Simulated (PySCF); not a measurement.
Job file and geometry (Å, from GFN2-xTB) of an NMR shielding run on `InChI=1S/C2H4F2Se2/c1-5-6-2(3)4/h2H,1H3`, GIAO PBE0/pcSseg-1 NMR shielding, non-relativistic, gas phase in PySCF 2.14.0, density-fitted response routines; density fitting, a coarse starting grid and PySCF grid level 2 are the driver's defaults:

```
$ OMP_NUM_THREADS=1 python probes_run.py task.json out

{"job": {"kind": "nmr", "xc": "PBE0", "basis": "pcSseg-1"}, "charge": 0, "multiplicity": 1}
C     -2.001682    -0.039564    -0.215389
Se    -0.750069    -1.522743     0.127460
Se     0.896802    -0.414265     1.261746
C      1.953857     0.177799    -0.325884
F      3.200816     0.461150     0.060000
F      1.422379     1.300618    -0.838497
H     -2.857387    -0.459321    -0.734960
H     -1.514649     0.707628    -0.835093
H     -2.311557     0.390083     0.732469
H      1.970373    -0.596731    -1.107221
```

Question: Write the output of this run.

Answer: 
```
coarse grid: 45512 points
cycle   1  E = -5079.9293691095  dE = -1.351e+00  |g| = 1.151e+00  |ddm| = 3.122e+00
cycle   2  E = -5079.8330668051  dE =  9.630e-02  |g| = 1.184e+00  |ddm| = 9.457e-01
cycle   3  E = -5080.0190516029  dE = -1.860e-01  |g| = 2.789e-01  |ddm| = 7.372e-01
cycle   4  E = -5080.0320163588  dE = -1.296e-02  |g| = 5.842e-02  |ddm| = 1.813e-01
cycle   5  E = -5080.0323594937  dE = -3.431e-04  |g| = 1.134e-02  |ddm| = 5.013e-02
cycle   6  E = -5080.0323836919  dE = -2.420e-05  |g| = 3.670e-03  |ddm| = 1.613e-02
cycle   7  E = -5080.0323863930  dE = -2.701e-06  |g| = 6.701e-04  |ddm| = 4.107e-03
final grid: 93264 points
cycle   8  E = -5080.0323552619  dE = -6.436e-09  |g| = 8.190e-04  |ddm| = 1.797e-03
cycle   9  E = -5080.0323551665  dE =  9.538e-08  |g| = 1.132e-03  |ddm| = 1.765e-03
cycle  10  E = -5080.0323553817  dE = -2.153e-07  |g| = 1.075e-04  |ddm| = 9.849e-04
cycle  11  E = -5080.0323553837  dE = -1.915e-09  |g| = 1.281e-05  |ddm| = 1.012e-04
cycle  12  E = -5080.0323553837  dE = -2.728e-11  |g| = 3.708e-06  |ddm| = 1.551e-05
converged SCF energy = -5080.0323553837

GIAO shielding tensors (ppm)
atom      isotropic    diamagn.    paramagn.     s11        s22        s33       span
  0 C      161.321     247.694     -86.373    130.279    163.159    190.524     60.246
  1 Se    1555.447    2997.049   -1441.602   1211.947   1379.535   2074.858    862.912
  2 Se    1282.873    2997.636   -1714.762    904.848   1187.286   1756.487    851.639
  3 C       43.170     239.977    -196.807     23.806     34.339     71.365     47.559
  4 F      263.523     467.080    -203.557    181.221    282.155    327.193    145.972
  5 F      269.794     474.406    -204.613    176.879    294.132    338.370    161.491
  6 H       29.977      28.255       1.722     23.900     25.985     40.047     16.147
  7 H       29.007      29.745      -0.738     22.642     28.232     36.147     13.505
  8 H       29.182      28.874       0.308     23.810     26.702     37.035     13.225
  9 H       24.554      27.262      -2.708     22.258     22.835     28.570      6.312
```

Relativistic effects, spin–orbit coupling among them, are left out; they matter for Se and for the light atoms bonded to it.

Size and cost of the density-fitted run: 170 basis functions, 13 s wall time on 1 thread of an AMD EPYC 9R45, shared host; peak memory 0.8 GiB.
